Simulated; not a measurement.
Computed order of ionisation of tennessine. At each step one electron was removed from each of the four highest sub-shells of the ion before, moves of one valence electron (up to charge 6) and the configuration listed by NIST were tried, and the lowest configuration was kept. Calculated with a radial shooting solver on a logarithmic mesh with Libxc functionals: Dirac Kohn-Sham, relativistic LDA (MacDonald-Vosko exchange, VWN5 correlation), spin-unpolarised, spherical densities, finite nucleus; Fermi nuclear charge, rms radius of each element as measured or else 0.836 A^(1/3) + 0.57 fm. Sub-shells are occupied by j as written (lower j first in brackets).

Ts: lowest configuration found [Rn] 5f14 6d10 7s2 7p(1/2: 2, 3/2: 3); IE (eV) 8.040
Ts+: lowest configuration found [Rn] 5f14 6d10 7s2 7p(1/2: 2, 3/2: 2); margin to the next tried (eV) 8.405; IE (eV) 15.141
Ts2+: lowest configuration found [Rn] 5f14 6d10 7s2 7p(1/2: 2, 3/2: 1); margin to the next tried (eV) 9.211; IE (eV) 22.893
Ts3+: lowest configuration found [Rn] 5f14 6d10 7s2 7p(1/2: 2, 3/2: 0); margin to the next tried (eV) 10.107; IE (eV) 42.204
Ts4+: lowest configuration found [Rn] 5f14 6d10 7s2 7p(1/2: 1, 3/2: 0); margin to the next tried (eV) 12.639; IE (eV) 53.086
Ts5+: lowest configuration found [Rn] 5f14 6d10 7s2; margin to the next tried (eV) 13.147; IE (eV) 78.016
Ts6+: lowest configuration found [Rn] 5f14 6d10 7s1; margin to the next tried (eV) 8.016; IE (eV) 90.689
Ts7+: lowest configuration found [Rn] 5f14 6d10; margin to the next tried (eV) 9.273; IE (eV) 114.26
Ts8+: lowest configuration found [Rn] 5f14 6d(3/2: 4, 5/2: 5); margin to the next tried (eV) 7.211; IE (eV) 130.95
Ts9+: lowest configuration found [Rn] 5f14 6d(3/2: 4, 5/2: 4); margin to the next tried (eV) 7.521; IE (eV) 148.10
Ts10+: lowest configuration found [Rn] 5f14 6d(3/2: 4, 5/2: 3); margin to the next tried (eV) 7.836; IE (eV) 165.67
Ts11+: lowest configuration found [Rn] 5f14 6d(3/2: 4, 5/2: 2); margin to the next tried (eV) 8.157; IE (eV) 183.64
Ts12+: lowest configuration found [Rn] 5f14 6d(3/2: 4, 5/2: 1); margin to the next tried (eV) 8.483; IE (eV) 201.99
Ts13+: lowest configuration found [Rn] 5f14 6d(3/2: 4, 5/2: 0); margin to the next tried (eV) 8.815; IE (eV) 229.85

Spin polarisation and multiplet splitting are left out, so open shells lie too high by an amount that depends on their filling.

Time and hardware: 15 timed runs behind this needed 0.26 to 5.5 s of wall time each (median 0.29 s), on one thread (processor not recorded).
